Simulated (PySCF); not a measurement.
This PySCF input asks for the NMR shieldings of SMILES C1=CO[C]([GeH2][PH2])=C1, C$_{4}$H$_{7}$GeOP; the geometry comes from GFN2-xTB.

```python
import basis_set_exchange as bse
import numpy as np
from pyscf import gto, dft
from pyscf.prop import nmr

atoms = """
P     3.170991    0.321073    0.553473
Ge    1.547311   -1.012766   -0.386819
C    -0.251995   -0.298240   -0.222332
C    -1.019677    0.592885   -0.915434
C    -2.235252    0.714449   -0.203498
C    -2.115733   -0.104028    0.876387
O    -0.923184   -0.714857    0.876543
H     2.685793    1.453583   -0.090648
H     2.400609    0.566177    1.684049
H     1.836409   -1.235250   -1.849103
H     1.515161   -2.370225    0.258858
H    -0.747389    1.091665   -1.824707
H    -3.077045    1.324959   -0.461089
H    -2.786676   -0.329896    1.682155
"""
names = dict.fromkeys(["P", "Ge", "C", "O", "H"], "pcSseg-1")
basis = {el: gto.basis.parse(bse.get_basis(n, elements=[el], fmt="nwchem")) for el, n in names.items()}
mol = gto.M(atom=atoms, basis=basis, charge=0, verbose=0)
mf = dft.RKS(mol, xc="PBE0")
mf.grids.level = 2
mf.grids.alignment = dft.numint.BLKSIZE   # the property module wants whole blocks of grid points
mf.conv_tol = 1e-9
mf.kernel()

calc = nmr.RKS(mf)   # GIAO
C = mf.mo_coeff
Co = C[:, mf.mo_occ > 0]
resp = mf.gen_response(singlet=True, hermi=2)
def vind(x):   # induced exchange potential for any number of trial vectors
    d = np.einsum("pi,xij,qj->xpq", C, 2 * x.reshape(-1, C.shape[1], Co.shape[1]), Co, optimize=True)
    return np.einsum("xpq,pi,qj->xij", resp(d - d.transpose(0, 2, 1)), C, Co, optimize=True).ravel()
mo1, _ = nmr.rhf.solve_mo1(calc, with_cphf=vind)
sigma = calc.kernel(mo1)
for i, s in enumerate(sigma):   # ppm
    w = np.linalg.eigvalsh((s + s.T) / 2)
    print("%2d %-2s iso %8.1f  s11 %8.1f  s22 %8.1f  s33 %8.1f" % (i, mol.atom_pure_symbol(i), w.mean(), *w))
```

Q: What does it print?

A: 
```
 0 P  iso    603.2  s11    570.2  s22    598.5  s33    641.0
 1 Ge iso   1518.8  s11   1424.1  s22   1538.5  s33   1593.6
 2 C  iso     26.9  s11    -49.1  s22     26.2  s33    103.6
 3 C  iso     61.2  s11    -36.2  s22     63.4  s33    156.5
 4 C  iso     69.8  s11    -18.4  s22     64.8  s33    162.9
 5 C  iso     35.0  s11    -42.9  s22     39.7  s33    108.1
 6 O  iso     13.9  s11   -125.1  s22    -81.4  s33    248.3
 7 H  iso     30.4  s11     24.8  s22     28.3  s33     38.2
 8 H  iso     30.3  s11     24.6  s22     28.6  s33     37.8
 9 H  iso     27.1  s11     20.2  s22     22.4  s33     38.7
10 H  iso     27.1  s11     20.0  s22     22.6  s33     38.6
11 H  iso     24.7  s11     22.2  s22     23.7  s33     28.3
12 H  iso     25.0  s11     23.0  s22     25.6  s33     26.4
13 H  iso     23.9  s11     21.0  s22     24.6  s33     26.2
```

These numbers come from an equivalent density-fitted implementation of the same equations, which agrees with the script to about 0.01 ppm for H and up to a few tenths of a ppm for heavy atoms, so last digits may differ.

Relativistic effects, spin–orbit coupling among them, are left out; they matter for Ge and for the light atoms bonded to it.

Size and cost of the density-fitted run: 185 basis functions, 20 s wall time on 1 thread of an Intel Xeon 6975P-C, shared host; peak memory 0.84 GiB.
